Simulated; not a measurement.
Isolated molecules relaxed with PBE0-D4/def2-TZVP; ΔE leaves out vibrations. CBS: MP2 limit from def2 TZ/QZ plus the TZ coupled-cluster correction, frozen cores. Functionals use def2-TZVPP. B3LYP here is the variant with VWN-RPA as its local correlation; programs differ in this. For Mg outer-core shells are correlated without core-valence functions, which leaves a few kJ/mol of doubt a bond. One conformer a species, not always the lowest.

`O[Si](F)([SiH3])S` + `[CH3][Mg][OH]` → `C[Si](F)([SiH3])S` + `[OH][Mg][OH]`  (redistribution)

```csv
level,ΔE (kJ/mol),difference from CCSD(T)/CBS
r2SCAN-D4,-26.8,-1.9
B3LYP-D4,-23.8,1.1
PBE,-21.4,3.5
r2SCAN,-26.1,-1.2
PBE0,-22.9,2.0
HF/def2-TZVPP,-20.2,4.7
CCSD/def2-TZVPP,-23.0,1.9
CCSD(T)/def2-TZVPP,-22.3,2.6
MP2/def2-QZVPP,-29.6,-4.7
HF/CBS(def2),-21.9,3.0
CCSD(T)/CBS,-24.9,0
```

Largest T1 diagnostic among the species: 0.013.

The D4 term adds −3.5 kJ/mol with B3LYP and −2.1 kJ/mol with PBE0; it sums over pairs of atoms, weighted by their polarisabilities, and B3LYP, whose exchange is more repulsive, gets the larger term.

CCSD(T)/CBS has its own doubt, a few kJ/mol and more with outer-core shells, so smaller differences from it don't rank the levels.

Wall times of runs on species here (5 to 12 atoms): PBE0-D4/def2-TZVPP single point (4 runs), 0.6 to 3.8 s each; r2SCAN-D4/def2-TZVPP single point (4 runs), 1.2 to 5.5 s each; PBE0-D4/def2-TZVP relaxation (4 runs), 9.5 to 48 s each; CCSD(T)/def2-QZVPP single point, 85 s. They ran on 4 threads of Arm Neoverse V1 or Arm Neoverse V2. The hosts were shared with other jobs. The program was a development build.
